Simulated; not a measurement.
Initial-state core-level shifts of neutral hassium when its valence configuration changes from [Rn] 5f14 6d6 7s2. Method: Dirac Kohn-Sham, LDA (Slater exchange, Perdew-Wang correlation), spin-unpolarised, spherical densities, finite nucleus; open shells fill j = l - 1/2 first; Fermi nuclear charge, rms radius 5.97 fm (estimated from 0.836 A^(1/3) + 0.57 fm); computed with a radial shooting solver on a logarithmic mesh with Libxc functionals. Shifts are changes of the shell-averaged eigenvalues in eV (positive: less bound); the change of the density at the nucleus, which sets a Mossbauer isomer shift, is in e/bohr^3, on a base of 2.448e+07.

| valence | 3s | 3d | 5d | 6p | density at nucleus |
|---|---|---|---|---|---|
| 5f14 6d5.5 7s2 7p0.5 | -1.259 | -1.262 | -1.261 | -1.195 | +136 |
| 5f13.5 6d6.5 7s2 | -4.156 | -4.147 | -3.472 | -1.448 | +344 |
| 5f14 6d6 7p2 | -2.348 | -2.345 | -2.349 | -2.302 | -1657 |
| 5f14 6d7 7s1 | +1.123 | +1.131 | +1.130 | +1.041 | -987 |
| 5f14 6d6.5 7s1.5 | +0.584 | +0.588 | +0.587 | +0.540 | -504 |
| 5f13 6d8 7s1 | -7.079 | -7.052 | -5.664 | -1.693 | -357 |
| 5f13 6d7 7s2 | -8.371 | -8.352 | -6.956 | -2.875 | +692 |
| 5f13.5 6d6.5 7s1.5 7p0.5 | -4.782 | -4.772 | -4.099 | -2.065 | -61 |
| 5f14 6d4.5 7s2 7p1.5 | -3.867 | -3.879 | -3.866 | -3.634 | +444 |

Timing: 10 timed runs behind this took 0.17 to 0.19 s of wall time each (median 0.18 s), on one thread (processor not recorded).
